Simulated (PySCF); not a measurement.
# Electron correlation in Cr⁻ (chromium, charge -1)

[Ar] 3d5 4s2, high-spin 6S determinant. Computed with PySCF 2.14 in aug-cc-pwCVTZ (10s9p7d4f3g, 127 functions), with the non-relativistic Hamiltonian (point nucleus). Frozen: [Ne]; 15 electrons correlated.

```
  level  correlation energy (mhartree)
   CCSD                        -528.31
    (T)                         -20.44
CCSD(T)                        -548.75
```

Diagnostics: T1 = 0.078, D1 = 0.4171, largest double amplitude 0.092.

Task: Is a single reference adequate?

Result: Not fully. T1 exceeds 0.03, a sign that the reference determinant is poor.
